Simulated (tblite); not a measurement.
Parent: `[SiH3:1][NH:2][N:3]1[CH2:4][CH2:5][CH2:6][CH2:7][CH2:8]1` with Si1–N2–N3–C4 142°, N2–N3–C4–C5 -173°, N3–C4–C5–C6 -58°, C4–C5–C6–C7 56°, C5–C6–C7–C8 -56°, C5H14N2Si.

Computed geometry: GFN2-xTB, gas phase. One conformer each, not checked by frequencies here.

| coordinate of the parent | value |
| --- | --- |
| Si1–N2 | 1.720 Å |
| N2–N3 | 1.407 Å |
| N3–C4 | 1.453 Å |
| C4–C5 | 1.525 Å |
| C5–C6 | 1.525 Å |
| C6–C7 | 1.525 Å |
| C7–C8 | 1.525 Å |
| N3–C8 | 1.452 Å |
| Si1–N2–N3 | 118.7° |
| N2–N3–C4 | 110.4° |
| N2–N3–C8 | 112.5° |
| C4–N3–C8 | 111.1° |
| N3–C4–C5 | 109.8° |
| C4–C5–C6 | 110.1° |
| C5–C6–C7 | 109.0° |
| C6–C7–C8 | 109.9° |
| N3–C8–C7 | 109.7° |

Q: How does the shared frame change in `[NH2:1][N:2]1[CH2:3][CH2:4][CH2:5][CH2:6][CH2:7]1` with H–N1–N2–C3 -164° and 77°, N1–N2–C3–C4 172°, N2–C3–C4–C5 59°, C3–C4–C5–C6 -56°, C4–C5–C6–C7 56°, C5H12N2? Atoms pair as N2 = N1, N3 = N2, C4 = C3, C5 = C4, C6 = C5, C7 = C6, C8 = C7 (parent first).

A: 
| parent | relative | value in the relative | change |
| --- | --- | --- | --- |
| N2–N3 | N1–N2 | 1.415 Å | +0.008 |
| N3–C4 | N2–C3 | 1.452 Å | -0.001 |
| C4–C5 | C3–C4 | 1.524 Å | -0.001 |
| C5–C6 | C4–C5 | 1.525 Å | 0.000 |
| C6–C7 | C5–C6 | 1.525 Å | 0.000 |
| C7–C8 | C6–C7 | 1.525 Å | 0.000 |
| N3–C8 | N2–C7 | 1.455 Å | +0.003 |
| N2–N3–C4 | N1–N2–C3 | 109.3° | -1.1 |
| N2–N3–C8 | N1–N2–C7 | 113.5° | +1.0 |
| C4–N3–C8 | C3–N2–C7 | 111.0° | -0.1 |
| N3–C4–C5 | N2–C3–C4 | 109.7° | -0.1 |
| C4–C5–C6 | C3–C4–C5 | 109.9° | -0.2 |
| C5–C6–C7 | C4–C5–C6 | 109.0° | 0.0 |
| C6–C7–C8 | C5–C6–C7 | 110.1° | +0.2 |
| N3–C8–C7 | N2–C7–C6 | 109.8° | +0.1 |

Of the parent's bonds, N2–N3 changes most (+0.008 Å).

Timing: one of the runs behind this, the GFN2-xTB geometry optimisation (19 atoms in its input), took 0.19 s (wall time) on one thread of Arm Neoverse V2, with a peak memory of 0.18 GiB. The host was shared with other jobs, which can slow a run.
